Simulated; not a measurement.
All-electron atom: Re XXII in [Ar] 3d10 4s2 4p5.75 4d10 4f8 5s0.25 (fractional occupations, a model configuration). Method: Dirac Kohn-Sham, PBE, spin-unpolarised, spherical densities, point nucleus; open shells fill j = l - 1/2 first; computed with a radial shooting solver on a logarithmic mesh with Libxc functionals.

Normalised radial functions P(r) = r R(r) (large component), r in bohr:

```
   r/bohr * 4f5/2, o 5s1/2 (the largest magnitude, 1.5, reaches the edge; | marks zero, & curves that meet)
0.0009887                             * o
 0.001287                             * o
 0.001676                             * o
 0.002183                             *  o
  0.00282                             *  o
 0.003672                             *   o
 0.004781                             *   o
 0.006225                             *    o
 0.008106                             *    o
  0.01047                             *   o
  0.01363                             *  o
  0.01775                             * o
  0.02312                            o*
   0.0301                         o   *
  0.03889                       o     *
  0.05063                      o      |*
  0.06593                        o    |*
  0.08585                             o  *
   0.1109                             |    * o
   0.1444                             |        *o
    0.188                             |     o        *
   0.2448                        o    |                    *
   0.3188               o             |                         *
   0.4118                  o          |                          *
   0.5363                             |    o                 *
   0.6983                             |               *    o
   0.9093                             |       *              o
    1.184                             |  *          o
    1.529                             |*   o
    1.991                             *o
    2.593                             &
```

4f5/2: eigenvalue -579.08 eV, 0 radial nodes, <r> = 0.474 bohr, 90 % of the charge inside 0.732 bohr. 5s1/2: eigenvalue -532.47 eV, 4 radial nodes at r = 0.0214, 0.0854, 0.220, 0.500 bohr, <r> = 0.844 bohr, 90 % of the charge inside 1.18 bohr.

Time and hardware: the calculation behind this needed 0.18 s of wall time on one thread (processor not recorded).
